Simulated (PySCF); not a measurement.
C₄H₁₁NSi.
Z-matrix (Å and degrees, PBE0-D3(BJ)/def2-SVP geometry), rows numbered from 1:
```
C 
C   1  1.3322
C   2  1.5056  1  124.98
N   3  1.4429  2  114.85  1    11.81
C   4  1.4444  3  115.00  2    78.87
Si  4  1.7356  3  121.45  2  -118.49
H   1  1.0925  2  121.53  3   178.97
H   1  1.0942  2  120.41  3    -0.74
H   2  1.0973  1  119.75  3  -178.93
H   3  1.1061  2  107.82  1  -110.90
H   3  1.1102  2  108.77  1   136.38
H   5  1.1010  4  110.47  3  -171.35
H   5  1.1033  4  110.99  3   -52.51
H   5  1.1088  4  112.74  3    68.23
H   6  1.5042  4  115.05  3   -84.96
H   6  1.4950  4  108.36  3   155.26
H   6  1.4936  4  108.00  3    35.06
```

Computed, not measured: PySCF 2.14.0, PBE0-D3(BJ)/def2-SVP geometry optimisation, gas phase.

Masses are those of the commonest isotopes; rigid-rotor values at the optimised geometry. The values belong to one conformer with, in the numbering `[CH2:1]=[CH:2][CH2:3][N:4]([CH3:5])[SiH3:6]`, C1–C2–C3–N4 12°, C2–C3–N4–C5 79°.

Q: What are A, B and C (MHz)?

A: Ia = 114.04, Ib = 289.18, Ic = 318.67 u·Å²; 505379 MHz·u·Å²/I gives A = 4432, B = 1748, C = 1586 MHz.

Q: What kind of rotor is it?

A: An asymmetric top. Ray's parameter κ = (2B − A − C)/(A − C) = -0.886; −1 is the prolate and +1 the oblate limit.

Q: What does the inertial defect say?

A: Not planar: Δ = Ic − Ia − Ib = -84.55 u·Å². For a rigid frame Δ = −2 Σ m c², so Σ m c² = 42.28 u·Å² lies off the ab plane: 16.14 from hydrogen and 26.13 from heavier atoms. The atom farthest from that plane is 1.88 Å away.

Q: Give the other two planar moments, Paa and Pbb, and the rms extents of the mass along the axes.

A: Paa = Σ m a² = (Ib + Ic − Ia)/2 = 246.91 and Pbb = Σ m b² = (Ia + Ic − Ib)/2 = 71.76 u·Å². With the mass M = 101.07 u, the rms extents √(P/M) along a, b and c are 1.56, 0.84, 0.65 Å.

Q: Give the coordinates in the principal-axis frame, origin at the centre of mass.

A: The sense of each axis is arbitrary; atoms in the order of the calculation.
| atom | mass (u) | a (Å) | b (Å) | c (Å) |
| --- | --- | --- | --- | --- |
| C1 | 12.000 | 2.222 | -0.366 | 0.954 |
| C2 | 12.000 | 2.000 | -0.386 | -0.359 |
| C3 | 12.000 | 0.660 | -0.173 | -1.011 |
| N4 | 14.003 | -0.369 | 0.327 | -0.133 |
| C5 | 12.000 | -0.306 | 1.745 | 0.137 |
| Si6 | 27.977 | -1.814 | -0.583 | 0.180 |
| H7 | 1.008 | 3.217 | -0.545 | 1.368 |
| H8 | 1.008 | 1.401 | -0.173 | 1.652 |
| H9 | 1.008 | 2.830 | -0.587 | -1.049 |
| H10 | 1.008 | 0.340 | -1.136 | -1.452 |
| H11 | 1.008 | 0.791 | 0.501 | -1.884 |
| H12 | 1.008 | -1.021 | 2.018 | 0.928 |
| H13 | 1.008 | 0.699 | 2.035 | 0.490 |
| H14 | 1.008 | -0.539 | 2.362 | -0.754 |
| H15 | 1.008 | -2.912 | -0.402 | -0.831 |
| H16 | 1.008 | -2.362 | -0.156 | 1.504 |
| H17 | 1.008 | -1.452 | -2.032 | 0.195 |

Q: List the rotational levels J(Ka,Kc) to J = 3 (MHz).

A: Above 0(0,0):
J = 1: 1(0,1) 3334, 1(1,1) 6018, 1(1,0) 6179
J = 2: 2(0,2) 9994, 2(1,2) 12523, 2(1,1) 13008, 2(2,1) 21061, 2(2,0) 21068
J = 3: 3(0,3) 19966, 3(1,3) 22277, 3(1,2) 23247, 3(2,2) 31061, 3(2,1) 31097, 3(3,1) 44891, 3(3,0) 44891
Those of J = 1 are B + C, A + C and A + B.

Q: Predict some low-J microwave lines.

A: The dipole components are |μa| = 0.47 D, |μb| = 0.52 D, |μc| = 0.52 D. The squared components, which scale the intensities, stand as 0.82 : 1.00 : 0.98 (a : b : c). Some lines, for components of 0.1 D or more:

| type | branch | J(Ka,Kc) | MHz | lower level (cm⁻¹) |
| --- | --- | --- | --- | --- |
| c | Q | 1(1,1) ← 1(0,1) | 2684 | 0.111 |
| b | Q | 1(1,0) ← 1(0,1) | 2846 | 0.111 |
| b | Q | 2(1,1) ← 2(0,2) | 3015 | 0.333 |
| a | R | 1(0,1) ← 0(0,0) | 3334 | 0.000 |
| b | R | 2(0,2) ← 1(1,1) | 3976 | 0.201 |
| b | R | 1(1,1) ← 0(0,0) | 6018 | 0.000 |
| c | R | 1(1,0) ← 0(0,0) | 6179 | 0.000 |
| a | R | 2(1,1) ← 1(1,0) | 6829 | 0.206 |
| c | Q | 2(2,1) ← 2(1,1) | 8052 | 0.434 |
| b | Q | 2(2,0) ← 2(1,1) | 8060 | 0.434 |
| c | R | 2(2,1) ← 1(1,1) | 15043 | 0.201 |

Q: Estimate the classical rotational partition function at 25 K, 50 K and 100 K.

A: Point group C1, symmetry number σ = 1; q = (√π/σ)·√((kT/h)³/(ABC)), k/h = 20836.6 MHz/K: 6010 at 25 K, 17000 at 50 K, 48100 at 100 K.

Whether it is a minimum is left open (no frequencies). These are rigid-rotor constants of the computed structure; measured ground-state constants (B0) also hold zero-point vibration. A rigid rotor knows nothing of internal rotation, which can split or shift real lines. Quadrupole hyperfine structure (14N) is left out.

Hardware: Arm Neoverse V1, one thread, on a shared host. Cost: 2.3 min wall. That covers the optimisation of the geometry.
